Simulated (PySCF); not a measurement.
Input for PySCF:
```python
from pyscf import gto, scf, mp

mol = gto.M(
    atom='''
B     0.03835502    0.03398175   -0.03634696
H    -1.14157844   -0.19839382   -0.05654116
H     0.19951765   -0.63625243    0.94928073
H     0.75028569    0.66473750   -0.71100478
''',
    basis='sto-3g',
    charge=1,
    spin=1,
    verbose=4,
)

mf = scf.UHF(mol)
mf = mf.density_fit(auxbasis='def2-universal-jkfit')
mf.kernel()

pt = mp.MP2(mf)
pt.kernel()
print('E(MP2) = %.10f' % pt.e_tot)
mf.analyze()
```

### Question
What SCF-reference <S^2> does DF-MP2/STO-3G (PySCF) give?

### Answer
0.760

### Question
Give the SCF-reference HOMO energy at the level DF-MP2/STO-3G.

### Answer
-23.26 eV

### Question
What number of basis functions does DF-MP2/STO-3G give?

### Answer
8

### Question
Give the MP2 correlation energy at the level DF-MP2/STO-3G.

### Answer
-0.0292 Eh

These values belong to the state on which the SCF converged, which isn't shown to be the lowest.
